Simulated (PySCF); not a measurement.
PySCF was given this input:
```python
from pyscf import gto, scf, dft

mol = gto.Mole()
mol.atom = '''
    C    -1.07799219    0.02838501    0.00627118
    C     0.34217185   -0.47008600    0.13522217
    N     1.23983392    0.32551057   -0.11379751
    H    -1.55551587   -0.60779227   -0.73783391
    H    -1.53194100   -0.09395255    0.98882234
    H    -1.17645856    1.07337678   -0.30336599
'''
mol.basis = 'cc-pvdz'
mol.spin = 2
mol.verbose = 3
mol.build()

mf = dft.UKS(mol)
mf.xc = 'blyp'
mf.kernel()
```

What does this run give for the number of basis functions, nuclear repulsion energy, total energy, dipole moment?


```json
{
 "number_of_basis_functions": "57",
 "nuclear_repulsion_energy": "58.2625 Eh",
 "total_energy": "-132.5342 Eh",
 "dipole_moment": "2.20 D"
}
```

These values belong to triplet acetonitrile (`mol.spin = 2`) at a bent geometry. This is an excited state: the molecule's ground state is a singlet with a linear C–C–N chain. The SCF solution isn't shown to be the lowest triplet.
